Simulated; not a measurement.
Calculated with an electronic-structure code (gas phase, PBE0-D4/def2-TZVP geometries, no zero-point term in ΔE). CCSD(T)/CBS is the MP2 limit (def2-TZVPP, def2-QZVPP) plus CCSD(T) − MP2 in def2-TZVPP, frozen cores. Functionals use def2-TZVPP. B3LYP here is the variant with VWN-RPA as its local correlation; programs differ in this. For As outer-core shells are correlated without core-valence functions, which leaves a few kJ/mol of doubt a bond. Scalar relativity is left out up to krypton. One conformer a species, not always the lowest.

Consider the cleavage of the B–Si bond: `B[SiH](B)F` + `[SiH3]C[AsH2]` → `B[AsH]C[SiH3]` + `B[SiH2]F`.

```csv
level,ΔE (kJ/mol),difference from CCSD(T)/CBS
PBE-D4,-36.5,9.1
PBE0-D4,-39.3,6.3
B3LYP-D4,-38.8,6.8
r2SCAN,-39.4,6.2
HF/def2-TZVPP,-38.9,6.7
SCS-MP2/def2-TZVPP,-48.8,-3.2
CCSD(T)/def2-TZVPP,-44.9,0.7
HF/def2-QZVPP,-38.7,6.9
HF/CBS(def2),-38.7,6.9
CCSD/CBS(def2),-43.8,1.8
CCSD(T)/CBS,-45.6,0
```

Largest T1 diagnostic among the species: 0.014.

In def2-TZVPP, CCSD(T) changes the Hartree–Fock value by −6.0 kJ/mol (the triples alone add −1.8 kJ/mol) and MP2 changes it by −14.5 kJ/mol.

CCSD(T)/CBS has its own doubt, a few kJ/mol and more with outer-core shells, so smaller differences from it don't rank the levels.

Wall-clock times of runs on species here (7 to 12 atoms): PBE-D4/def2-TZVPP single point (4 runs), 1.1 to 15 s each on 2 to 4 threads; PBE0-D4/def2-TZVP vibrational analysis (3 runs), 31 s to 7 min each on 2 threads. They ran on various Arm Neoverse and Intel Xeon processors. The hosts were shared, so the times are rough. The program was a development build.
